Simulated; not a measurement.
Several starts with the same atoms were relaxed. Si(CH3)(OH)3. Multiplicity 1 throughout.

Method: PBE0/def2-TZVP, restricted.

```json
[
 {"": "A", "start": "seesaw, trans C/O", "first stationary point": "minimum", "final structure": "same bonds, tetrahedral", "point group": "C1", "ΔE (kcal/mol)": "0.0"},
 {"": "B", "start": "square planar, trans C/O, O/O", "first stationary point": "minimum", "final structure": "same bonds, tetrahedral", "point group": "C1", "ΔE (kcal/mol)": "0.0"},
 {"": "C", "start": "square pyramidal with the centre at the apex", "first stationary point": "minimum", "final structure": "same bonds, tetrahedral", "point group": "C1", "ΔE (kcal/mol)": "0.0"},
 {"": "D", "start": "trigonal monopyramidal, O at the apex", "first stationary point": "minimum", "final structure": "same bonds, tetrahedral", "point group": "C1", "ΔE (kcal/mol)": "0.0"},
 {"": "E", "start": "square planar, trans C/O, O/O", "first stationary point": "minimum", "final structure": "same bonds, tetrahedral", "point group": "C1", "ΔE (kcal/mol)": "0.0"},
 {"": "F", "start": "tetrahedral", "first stationary point": "saddle of order 2 (Cs; tetrahedral; against the end: another conformation, C–Si–O–H torsions 0/151° against 59/108/167°)", "final structure": "same bonds, tetrahedral", "point group": "C1", "ΔE (kcal/mol)": "0.0"},
 {"": "G", "start": "square pyramidal with the centre at the apex", "first stationary point": "minimum", "final structure": "same bonds, tetrahedral", "point group": "C1", "ΔE (kcal/mol)": "0.0"}
]
```

A symmetric start tends to keep its symmetry and may stop on a saddle point; such points were followed down their imaginary modes. ΔE is the electronic energy of the final structure above the lowest one found. Bonds are judged by distance (1.2 times the sum of covalent radii, 1.32 for bridging hydrogen, 1.5 where pieces are held stiffly; atoms across a flat four-ring of two O, N, S or halogen bridges, and doubly bridged s-block atoms, are not joined). A few starts can't show that the lowest structure is among them.
